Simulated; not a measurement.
Reaction (ligand exchange at the Si–O bond): `C#CO[SiH2]F` + HCl → `F[SiH2]Cl` + `C#CO`

Computed with an electronic-structure code on PBE0-D4/def2-TZVP structures; ΔE is electronic, products minus reactants. CCSD(T)/CBS adds triple-zeta CCSD(T) − MP2 to the extrapolated MP2 energy (def2 sets, frozen cores). This one scheme is used for every species. DFT in def2-TZVPP. Each species was taken in one conformer, which may not be the lowest.

`C#CO[SiH2]F`:

Cartesian coordinates in Å:
```
C 0.996 1.901 -0.801
C 0.626 1.080 -0.011
O 0.233 0.201 0.854
Si -0.619 -1.156 0.393
F -0.881 -1.924 1.750
H 1.330 2.637 -1.491
H 0.220 -1.987 -0.491
H -1.906 -0.751 -0.202
```

HCl:

Z-matrix (Å, degrees):
```
Cl
H 1 1.279
```

`F[SiH2]Cl`:

```xyz
5

F     0.916   -1.265   -0.313
Si   -0.021   -0.051    0.107
Cl   -0.090    1.287   -1.425
H     0.574    0.605    1.287
H    -1.379   -0.576    0.344
```

`C#CO`:

```xyz
5

C     0.052   -1.088   -0.229
C     0.152    0.074    0.046
O     0.336    1.324    0.357
H    -0.043   -2.117   -0.475
H    -0.496    1.807    0.301
```

```csv
species,r2SCAN0 energy (Eh)
`C#CO[SiH2]F`,-542.51503
HCl,-460.78275
`F[SiH2]Cl`,-850.80149
`C#CO`,-152.49731
```

Question: Work out ΔE.

Answer: ΔE = (-850.80149) + (-152.49731) − (-542.51503) − (-460.78275) = -0.00102 Eh = -2.7 kJ/mol. CCSD(T)/CBS gives +2.8 kJ/mol.

Largest T1 diagnostic among the species: 0.013.

Leaving LDA and LC-ωPBE aside and taking each functional with its dispersion term where it has one, the values, not all of them listed here, spread over 13.1 kJ/mol, from PBE-D4 to CAM-B3LYP-D4. LDA lies +5.2 kJ/mol from PBE without D4. From BLYP to BHLYP (50 % exact exchange), in def2-TZVPP and without D4, ΔE moves by +4.3 kJ/mol.

Wall times of runs on species here (2 to 8 atoms): PBE-D4/def2-TZVPP single point (4 runs), 0.25 to 14 s each; B3LYP-D4/def2-TZVPP single point (4 runs), 0.25 to 17 s each; CCSD(T)/def2-TZVPP single point (4 runs), 0.25 s to 3.1 min each; PBE0-D4/def2-TZVP vibrational analysis (4 runs), 1.5 s to 4.3 min each. They ran on 2 to 4 threads of various AMD EPYC, Arm Neoverse and Intel Xeon processors (where recorded). Some hosts were shared, and the program was a development build.
